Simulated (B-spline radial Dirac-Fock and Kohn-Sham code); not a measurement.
Auger decay of the N3 hole in At

System: the free astatine atom in the configuration [Xe] 4f14 5d10 6s2 6p5.

These are calculated numbers from an atomic code on a B-spline grid; the model is independent-particle rates on relativistic LDA orbitals of the hole state (multipoles up to L = 3, Coulomb Auger matrix elements, transition energies from Dirac-Fock). Kinetic energies are configuration averages from the vacuum level; the two-hole energies are estimated from single-hole states.

| transition | kinetic energy (eV) | width (meV) | share (%) |
| --- | --- | --- | --- |
| N3-N5N6 | 9.91 | 69.3 | 0.7 |
| N3-N5N7 | 18.38 | 216 | 2.3 |
| N3-N5O1 | 26.97 | 999 | 10.6 |
| N3-N4O2 | 52.50 | 155 | 1.7 |
| N3-N5O2 | 79.63 | 1060 | 11.3 |
| N3-N4O3 | – | 465 | 4.9 |
| N3-N5O3 | – | 1270 | 13.5 |
| N3-N4O4 | 162.6 | 137 | 1.5 |
| N3-N4O5 | 166.5 | 223 | 2.4 |
| N3-N5O4 | 189.7 | 979 | 10.4 |
| N3-N5O5 | 194.2 | 1170 | 12.4 |
| N3-N5P1 | 218.7 | 150 | 1.6 |
| N3-N5P2 | 232.6 | 99.2 | 1.1 |
| N3-N5P3 | 236.5 | 106 | 1.1 |
| N3-N6N7 | 313.9 | 93.6 | 1.0 |
| N3-N6O1 | 325.1 | 70.3 | 0.7 |
| N3-N7O1 | 331.4 | 158 | 1.7 |
| N3-N7O2 | 384.1 | 134 | 1.4 |
| N3-N6O3 | – | 462 | 4.9 |
| N3-N7O3 | – | 563 | 6.0 |
| N3-N6O5 | 492.1 | 72.0 | 0.8 |
| N3-N7O5 | 498.5 | 90.2 | 1.0 |
| N3-O3O4 | – | 58.6 | 0.6 |
| N3-O3O5 | – | 78.5 | 0.8 |

A dash stands for an energy that rests on an unreliable hole state.

Coster-Kronig rates are the weakest part of this model and often come out 1.5 to 2.5 times too large. The listed channels hold 94 % of the non-radiative rate. Summed by principal shells, of 9.40 eV in all: NNO 85.9 %, NNP 5.8 %, NNN 4.6 %, NOO 3.3 %, NOP 0.4 %.
